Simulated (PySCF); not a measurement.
# Multinuclear NMR of C₅H₁₂Si

Cartesian coordinates in Å; atom numbers follow the order of the lines, from 1:
```xyz
18

C    -0.9048   -2.0549   -0.4882
C    -1.1454   -0.5937   -0.6951
C    -0.5980    0.4139   -0.0245
C    -0.9290    1.8388   -0.3586
C     0.3988    0.2545    1.0814
Si    2.1862    0.1977    0.4156
H    -1.8044   -2.5315   -0.0942
H    -0.6743   -2.5299   -1.4418
H    -0.0827   -2.2428    0.1957
H    -1.8605   -0.3688   -1.4774
H    -1.4252    2.3196    0.4854
H    -0.0158    2.3956   -0.5674
H    -1.5836    1.9024   -1.2246
H     0.1965   -0.6499    1.6545
H     0.3032    1.0938    1.7721
H     3.0983   -0.0171    1.5426
H     2.5135    1.4690   -0.2346
H     2.3187   -0.8902   -0.5528
```

No relativistic terms, gas phase, one computed conformer, averaged over atoms made equivalent by symmetry, fast rotation or ring inversion. NMR shieldings at PBE0/pcSseg-1/GIAO; geometry: GFN2-xTB; PySCF 2.14.0 with density-fitted response routines.

**Question.** What are the 29Si shifts?

**Answer.** 
```tsv
atoms	environment	σ (ppm)	δ (ppm)
Si6	silicon bonded to C, 3 H	423.8	-68.4
```

Shieldings were converted by a linear fit to measured shifts: 29Si: δ = 279.94 − 0.822σ (rms 8.9 ppm, 72 shifts, 25.8 ppm with the 6 outliers that the fit left out vs TMS, solution or neat liquid). Occasional misses reach two or three times the rms, and more in compound classes unlike the fitted ones.

On a 400 MHz spectrometer 29Si resonates near 79.5 MHz, so 1 ppm is 79.5 Hz.

The PBE0/pcSseg-1 NMR shielding run behind this (18 atoms in its input) needed 44 s (wall time) on one thread of Arm Neoverse N1, with a peak memory of 0.77 GiB. The host was shared with other jobs, which can slow a run.
